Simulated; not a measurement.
Reactions of CH5AlBClS (`[CH3][Al]([Cl])[BH]S`).

Gas-phase electronic energies from the program, PBE0-D4/def2-TZVP geometries. CCSD(T)/CBS is the MP2 limit (def2-TZVPP, def2-QZVPP) plus CCSD(T) − MP2 in def2-TZVPP, frozen cores. This one scheme is used for every species. DFT in def2-TZVPP. B3LYP here is the variant with VWN-RPA as its local correlation; programs differ in this. Elements past krypton have def2 core potentials. For Br, I outer-core shells are correlated without core-valence functions, which leaves a few kJ/mol of doubt a bond. Scalar relativity is left out up to krypton. Each species was taken in one conformer, which may not be the lowest.

| reaction | MP2/CBS(def2) (kJ/mol) | HF/CBS(def2) (kJ/mol) | B3LYP-D4 (kJ/mol) | CCSD(T)/CBS(def2) (kJ/mol) |
| --- | --- | --- | --- | --- |
| `[CH3][Al]([Cl])[BH]S` + `O[SiH3]` → `[CH3][Al]([Cl])[O][SiH3]` + `BS` | -191 | -212 | -189 | -184 |
| `[CH3][Al]([Cl])[BH]S` + `O[SiH2]F` → `F[SiH2]OBS` + `[CH3][AlH][Cl]` | -134 | -157 | -139 | -129 |
| `[CH3][Al]([Cl])[BH]S` + H–F → `FBS` + `[CH3][AlH][Cl]` | -140 | -177 | -150 | -138 |
| `[CH3][Al]([Cl])[BH]S` + CH₃SH → `C[S][Al]([CH3])[Cl]` + `BS` | -143 | -138 | -134 | -133 |
| `[CH3][Al]([Cl])[BH]S` + `CCO` → `CCOBS` + `[CH3][AlH][Cl]` | -149 | -165 | -149 | -142 |
| `[CH3][Al]([Cl])[BH]S` + H₂O → `[CH3][Al]([Cl])[BH]O` + H₂S | -18 | -47 | -31 | -22 |
| `[CH3][Al]([Cl])[BH]S` + HI → `[CH3][Al]([Cl])[I]` + `BS` | -193 | -194 | -172 | -178 |
| `[CH3][Al]([Cl])[BH]S` + CH₃NH₂ → `C[NH][Al]([CH3])[Cl]` + `BS` | -123 | -127 | -118 | -115 |
| `[CH3][Al]([Cl])[BH]S` + HBr → `[CH3][Al]([Cl])[Br]` + `BS` | -197 | -208 | -184 | -186 |
| `[CH3][Al]([Cl])[BH]S` + NH₃ → `[CH3][Al]([NH2])[Cl]` + `BS` | -122 | -135 | -118 | -115 |

Largest T1 diagnostic: 0.015, for `BS`.

Wall-clock times of runs on species here (2 to 12 atoms): PBE0-D4/def2-TZVPP single point (24 runs), 0.15 to 6.5 s each; CCSD(T)/def2-QZVPP single point (9 runs), 0.75 s to 3.1 min each; CCSD(T)/def2-TZVPP single point (24 runs), 0.25 s to 3.9 min each; PBE0-D4/def2-TZVP vibrational analysis (21 runs), 0.8 s to 4.2 min each. They ran on 2 to 4 threads of various AMD EPYC, Arm Neoverse and Intel Xeon processors (where recorded). Some hosts were shared, and the program was a development build.
